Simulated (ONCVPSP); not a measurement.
**Np (Z = 93), ONCV: configuration errors across variants**

* Element: neptunium (Np)
* Generator: ONCVPSP 4.0.1
* Type: optimised norm-conserving Vanderbilt (ONCV)
* Functional: PBEsol
* Relativity: scalar-relativistic
* Frozen core: [Xe] 4f14 5d10
* Valence charge: 15
* Reference configuration: 5f4 6s2 6p6 6d1 7s1.5 7p0.5
* Partial waves: 6s+7s: rc 2.70 bohr, ncon 3, nbas 7, qcut 3.7 1/bohr, 2 projectors; 6p+7p: rc 2.75 bohr, ncon 4, nbas 8, qcut 6.3 1/bohr, 2 projectors; 6d: rc 2.50 bohr, ncon 4, nbas 7, qcut 4.4 1/bohr, 2 projectors, debl 3.6 Ha; 5f: rc 1.70 bohr, ncon 4, nbas 9, qcut 11.2 1/bohr, local
* Local potential: the f channel
* Core correction: Teter function fitted to the true core (icmod 2), fcfact 0.65

All-electron excitation energies from the reference (eV): (1) 5f4 6s2 6p6 6d1 7s2 7p0 -1.636; (2) 5f4 6s2 6p6 6d1 7s1 7p0 5.220; (3) 5f4 6s2 6p6 6d1 7s0 7p0 17.457; (4) 5f3 6s2 6p6 6d1 7s2 7p0 7.990.

A true bound ghost makes a file unfit for plane-wave use even where its test errors are small: the radial tests pick states by their node count and pass the ghost by.

Errors AE − PS in meV (a dash: test not solved or not reliable):

```csv
change,(1),(2),(3),(4),bound ghosts,GHOST(+) flags above zero
base,-0.1,-3.6,-19,+47,"s, p",d
d: rc 1.8,-0.1,-3.6,-19,+47,"s, p",d
d: rc 1.92,-0.1,-3.6,-19,+46,"s, p",d
d: rc 2.2,-0.1,-3.6,-19,+45,"s, p",d
d: rc 2.42,-0.1,-3.6,-19,+46,"s, p",d
d: rc 2.62,-0.1,-3.6,-19,+48,"s, p",d
d: rc 2.96,-0.1,-3.6,-19,+50,"s, p",d
d: rc 3.18,-0.1,-3.6,-19,+51,"s, p",d
d: rc 3.34,-0.1,-3.6,-19,+51,"s, p",d
```

Problem. Give the same row for: d: rc 3.6.

Solution. -0.1, -3.6, -19, +51; bound ghosts: s, p; GHOST(+) flags above zero: d.

Cost: 10 timed runs behind this took 6.8 to 7.7 s of wall time each (median 7.2 s), on one thread (processor not recorded).
